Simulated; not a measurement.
Reactions of C$_{6}$H$_{8}$, SMILES `C=CCC#CC`.

Computed with an electronic-structure code on PBE0-D4/def2-TZVP structures; ΔE is electronic, products minus reactants. CBS: MP2 limit from def2 TZ/QZ plus the TZ coupled-cluster correction, frozen cores. This one scheme is used for every species. For Ge outer-core shells are correlated without core-valence functions, which leaves a few kJ/mol of doubt a bond. Scalar relativity is left out up to krypton. Each species was taken in one conformer, which may not be the lowest.

Q: Order these by ΔE at CCSD(T)/CBS, lowest first. (An estimate is asked.)
A. `C=CCC#CC` + CH₃NH₂ → `C=CNC` + `CC#CC`
B. `C=CCC#CC` + `C#CCO` → `C#CCOC=C` + `CC#CC`
C. `C=CCC#CC` + `[OH][GeH3]` → `CC#C[O][GeH3]` + `C=CC`

A: A (-0.02 eV), B (+0.15 eV), C (+0.66 eV).

Largest T1 diagnostic: 0.013, for `C#CCOC=C`.

Wall times of runs on species here: PBE0-D4/def2-TZVP vibrational analysis (7 runs), 11 s to 2.8 min each. They ran on 2 to 4 threads of Arm Neoverse V1 or Intel Xeon 6975P-C (where recorded). Some shared hosts; development build.
